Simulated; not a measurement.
Results of a calculation; reference values are marked as such.
Neutral arsenic, 33 electrons, occupied as [Ar] 3d10 4p5 (not the ground configuration). Level of theory: Dirac Kohn-Sham, PBE, spin-unpolarised, spherical densities, finite nucleus; open shells fill j = l - 1/2 first; Fermi nuclear charge, rms radius 4.0968 fm (a radial shooting solver on a logarithmic mesh with Libxc functionals).

Spin-orbit splittings of the eigenvalues, e(l+1/2) - e(l-1/2), with zeta = 2 splitting/(2l+1) and mean radii in bohr:

shell  occ.  splitting (eV)  zeta (eV)  <r> j=l-1/2  <r> j=l+1/2
2p        6           36.56      24.38       0.1747       0.1784
3p        6           5.025      3.350       0.6097       0.6202
3d       10          0.7314     0.2925       0.6725       0.6772
4p        5          0.3076     0.2051        2.395        2.443

Cost: the run behind this needed 0.09 s of wall time on one thread (processor not recorded).
